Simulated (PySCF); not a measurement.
These 3 structures share the formula C6H8AlF3. The calculation used PBE0-D3(BJ)/def2-SVP geometry optimisation, gas phase (PySCF). Energies are electronic, without zero-point or thermal terms, for one conformer each. No frequencies were run at this level. Point groups hold within 0.08 Å.

Question: Order them by energy at this level, lowest first, and give relative energies in kJ/mol.
A. `[F:1][C:2]([F:3])=[C:4]([F:5])[C@H:6]1[CH2:7][CH2:8][CH2:9][AlH:10]1` with C2–C4–C6–C7 -100°, C4–C6–C7–C8 145°, C6–C7–C8–C9 -52°, C7–C8–C9–Al10 44°, C8–C9–Al10–C6 -23°
B. `[F:1][C:2]([F:3])=[C:4]([F:5])[Al:6]1[CH2:7][CH2:8][CH2:9][CH2:10]1` with C2–C4–Al6–C7 0°, C4–Al6–C7–C8 168°, Al6–C7–C8–C9 36°, C7–C8–C9–C10 -53°, C8–C9–C10–Al6 36°
C. `[F:1][C:2]([F:3])=[C:4]([F:5])[C@@H:6]1[CH2:7][CH2:8][AlH:9][CH2:10]1` with C2–C4–C6–C7 -116°, C4–C6–C7–C8 -175°, C6–C7–C8–Al9 36°, C7–C8–Al9–C10 -12°, C8–Al9–C10–C6 -13°

Answer: B (0.0), A (10.6), C (23.9).

```
                            SMILES      E (Eh)  E rel (kJ/mol)  dipole (D)  point group       A, B, C (MHz)
    FC(F)=[C](F)[Al]1[CH2]CC[CH2]1  -774.23777             0.0        1.21           C1  2296, 587.5, 476.3
     FC(F)=C(F)[C@H]1CC[CH2][AlH]1  -774.23374            10.6        1.03           C1  1851, 865.3, 673.5
FC(F)=C(F)[C@@H]1C[CH2][AlH][CH2]1  -774.22866            23.9        1.98           C1  2406, 572.5, 552.0
```

How do the relative energies change in single points at PBE0/pcSseg-1 (no added dispersion term) on the same geometries?

| SMILES | PBE0-D3(BJ)/def2-SVP (kJ/mol) | PBE0/pcSseg-1 (kJ/mol) | shift |
| --- | --- | --- | --- |
| FC(F)=[C](F)[Al]1[CH2]CC[CH2]1 | 0.0 | 0.0 | 0.0 |
| FC(F)=C(F)[C@H]1CC[CH2][AlH]1 | 10.6 | 21.8 | +11.2 |
| FC(F)=C(F)[C@@H]1C[CH2][AlH][CH2]1 | 23.9 | 28.4 | +4.5 |

Each column counts from its own lowest isomer. The order is unchanged; the largest shift is 11.2 kJ/mol.

Wall-clock times with 18 atoms in the input: PBE0/pcSseg-1 NMR shielding (3 runs), 38 to 83 s each; PBE0-D3(BJ)/def2-SVP geometry optimisation (3 runs), 3 to 15 min each. They ran on one thread of Arm Neoverse N1 or Arm Neoverse V2. This isn't a like-for-like benchmark. The hosts were shared with other jobs.
